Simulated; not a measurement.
Species: Mg3+. Configuration: [He] 2s2 2p5. All-electron calculation, scalar-relativistic Kohn-Sham, BLYP, spin-polarised, spherical densities, finite nucleus; open shells are filled with parallel spins first; Fermi nuclear charge, rms radius 3.057 fm. Program: a radial shooting solver on a logarithmic mesh with Libxc functionals.

Local quantities along the radius. ELF = 1/(1 + alpha^2) is the electron localisation function; alpha = (tau - tau_W)/tau_unif compares the Pauli kinetic energy density with that of the uniform gas (summed over spins); s = |grad rho|/(2 (3 pi^2)^(1/3) rho^(4/3)) is the reduced gradient; -r V(r) is the screened charge that the Kohn-Sham potential of spin up presents (atomic units); r v_xc is r times the local exchange-correlation potential of spin up (hartree bohr). tau is taken from the large components.

r (bohr),ELF,alpha,s,-r V(r),r v_xc
0.006225,1.000,0.007053,0.4134,11.87,-0.1011
0.007665,1.000,0.007357,0.4144,11.82,-0.1142
0.009362,1.000,0.007749,0.4171,11.78,-0.1293
0.01143,1.000,0.008270,0.4215,11.72,-0.1472
0.01397,1.000,0.008967,0.4280,11.64,-0.1683
0.01706,1.000,0.009913,0.4368,11.55,-0.1928
0.021,1.000,0.01128,0.4489,11.44,-0.2222
0.02565,1.000,0.01315,0.4642,11.31,-0.2544
0.03133,1.000,0.01587,0.4838,11.15,-0.2901
0.03827,1.000,0.02000,0.5091,10.96,-0.3288
0.04674,0.999,0.02657,0.5417,10.74,-0.3695
0.05755,0.999,0.03819,0.5858,10.46,-0.4120
0.07029,0.997,0.05853,0.6411,10.16,-0.4504
0.08585,0.990,0.09818,0.7121,9.811,-0.4831
0.1049,0.968,0.1820,0.8005,9.422,-0.5069
0.1291,0.872,0.3829,0.9032,8.972,-0.5198
0.1577,0.597,0.8218,0.9746,8.495,-0.5222
0.1926,0.282,1.595,0.9239,7.975,-0.5210
0.2352,0.179,2.144,0.6750,7.417,-0.5275
0.2873,0.259,1.690,0.3993,6.858,-0.5835
0.3538,0.524,0.9525,0.3099,6.289,-0.6932
0.4321,0.748,0.5804,0.3699,5.719,-0.7824
0.5278,0.842,0.4334,0.4903,5.159,-0.8360
0.6446,0.866,0.3931,0.6531,4.656,-0.8473
0.7873,0.849,0.4219,0.8821,4.242,-0.8106
0.9694,0.774,0.5406,1.254,3.911,-0.7230
1.184,0.598,0.8198,1.865,3.676,-0.6075
1.446,0.306,1.507,2.989,3.520,-0.5003
1.766,0.079,3.424,5.261,3.473,-0.4684
2.157,0.010,9.910,10.51,3.500,-0.4997

On this mesh the ELF has minima near r = 0.24 bohr, which separate the shells, and maxima near 0.64 (0.87).

Run time: the run behind this took 0.18 s of wall time on one thread (processor not recorded).
